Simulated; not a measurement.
Reactions of `[SiH3][Si]1(Cl)CN1`.

Computed with an electronic-structure code on PBE0-D4/def2-TZVP structures; ΔE is electronic, products minus reactants. CCSD(T)/CBS is the MP2 limit (def2-TZVPP, def2-QZVPP) plus CCSD(T) − MP2 in def2-TZVPP, frozen cores. This one scheme is used for every species. DFT in def2-TZVPP. Elements past krypton have def2 core potentials. For Ga, Se, Sn outer-core shells are correlated without core-valence functions, which leaves a few kJ/mol of doubt a bond. Scalar relativity is left out up to krypton. One conformer a species, not always the lowest.

| reaction | CCSD(T)/CBS(def2) (kJ/mol) |
| --- | --- |
| `[SiH3][Si]1(Cl)CN1` + `C[SiH](N)O` → `C[Si](N)(O)[SiH3]` + `Cl[SiH]1CN1` | 16 |
| `[SiH3][Si]1(Cl)CN1` + `C[SiH](O)P` → `O[SiH]([SiH3])P` + `C[Si]1(Cl)CN1` | 6 |
| `[SiH3][Si]1(Cl)CN1` + `C[SiH2]BCl` → `[SiH3][SiH2]BCl` + `C[Si]1(Cl)CN1` | ? |
| `[SiH3][Si]1(Cl)CN1` + `[OH][GaH][SH]` → `[SiH3][O][GaH][SH]` + `Cl[SiH]1CN1` | -95 |
| `[SiH3][Si]1(Cl)CN1` + `C1[SiH2]S1` → `Cl[SiH]1CN1` + `[SiH3][SiH]1CS1` | -1 |
| `[SiH3][Si]1(Cl)CN1` + `[OH][Ga]([Cl])[Cl]` → `[SiH3][O][Ga]([Cl])[Cl]` + `Cl[SiH]1CN1` | ? |
| `[SiH3][Si]1(Cl)CN1` + `N=C(N)[SeH]` → `N=C(N)[Se][SiH3]` + `Cl[SiH]1CN1` | -56 |
| `[SiH3][Si]1(Cl)CN1` + `CC1C=C1` → `C[Si]1(Cl)CN1` + `[SiH3]C1C=C1` | -26 |
| `[SiH3][Si]1(Cl)CN1` + `C[NH][SnH3]` → `C[NH][SnH2][SiH3]` + `Cl[SiH]1CN1` | ? |
| `[SiH3][Si]1(Cl)CN1` + `NBO` → `NBO[SiH3]` + `Cl[SiH]1CN1` | -81 |

Problem. Fill in the missing values. (An estimate is asked.)

Solution. Computed: `[SiH3][Si]1(Cl)CN1` + `C[SiH2]BCl` → `[SiH3][SiH2]BCl` + `C[Si]1(Cl)CN1`: -11.2 kJ/mol; `[SiH3][Si]1(Cl)CN1` + `[OH][Ga]([Cl])[Cl]` → `[SiH3][O][Ga]([Cl])[Cl]` + `Cl[SiH]1CN1`: -89.5 kJ/mol; `[SiH3][Si]1(Cl)CN1` + `C[NH][SnH3]` → `C[NH][SnH2][SiH3]` + `Cl[SiH]1CN1`: -22.4 kJ/mol.

Largest T1 diagnostic: 0.014, for `[SiH3][SiH2]BCl`.

Wall-clock times of runs on species here (5 to 14 atoms): PBE0-D4/def2-TZVPP single point (23 runs), 1.8 to 14 s each on 2 to 4 threads, plus one NVIDIA H100 GPU for one of the runs; PBE0-D4/def2-TZVP vibrational analysis (17 runs), 51 s to 3.2 min each on 2 to 4 threads, plus one NVIDIA H100 GPU for one of the runs. They ran on various AMD EPYC, Arm Neoverse and Intel Xeon processors (where recorded). Some hosts and some GPUs were shared with other jobs. The program was a development build.
